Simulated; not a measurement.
Reactions of `[F][GeH2][SiH2]S`.

Isolated molecules relaxed with PBE0-D4/def2-TZVP; ΔE leaves out vibrations. CCSD(T)/CBS adds triple-zeta CCSD(T) − MP2 to the extrapolated MP2 energy (def2 sets, frozen cores). This one scheme is used for every species. For Ge outer-core shells are correlated without core-valence functions, which leaves a few kJ/mol of doubt a bond. Scalar relativity is left out up to krypton. One conformer a species, not always the lowest.

Q: Order these by ΔE at CCSD(T)/CBS, lowest first. (An estimate is asked.)
A. `[F][GeH2][SiH2]S` + H₂O → `[OH][GeH2][SiH2]S` + H–F
B. `[F][GeH2][SiH2]S` → `[F][GeH]` + `[SiH3]S`
C. `[F][GeH2][SiH2]S` → `F[SiH](S)[GeH3]`
D. `[F][GeH2][SiH2]S` + `CO[SiH](C)O` → `C[SiH2][GeH2][F]` + `CO[SiH](O)S`
E. `[F][GeH2][SiH2]S` + `OC(F)[SiH3]` → `O[CH](F)[GeH2][F]` + `[SiH3][SiH2]S`
F. `[F][GeH2][SiH2]S` + H₂O → `O[SiH2][GeH2][F]` + H₂S
G. `[F][GeH2][SiH2]S` + H₂S → `[F][GeH2][SH]` + `[SiH3]S`
H. `[F][GeH2][SiH2]S` → `[F][GeH3]` + `[SiH]S`

A: C (-0.95 eV), G (-0.44 eV), F (-0.27 eV), D (-0.08 eV), E (+0.12 eV), A (+0.26 eV), B (+1.28 eV), H (+1.79 eV).

Largest T1 diagnostic: 0.016, for `[SiH]S`.

Wall times of runs on species here: PBE0-D4/def2-TZVP vibrational analysis (11 runs), 0.8 s to 2.4 min each. They ran on 2 to 4 threads of Arm Neoverse V1 (where recorded). Some shared hosts; development build.
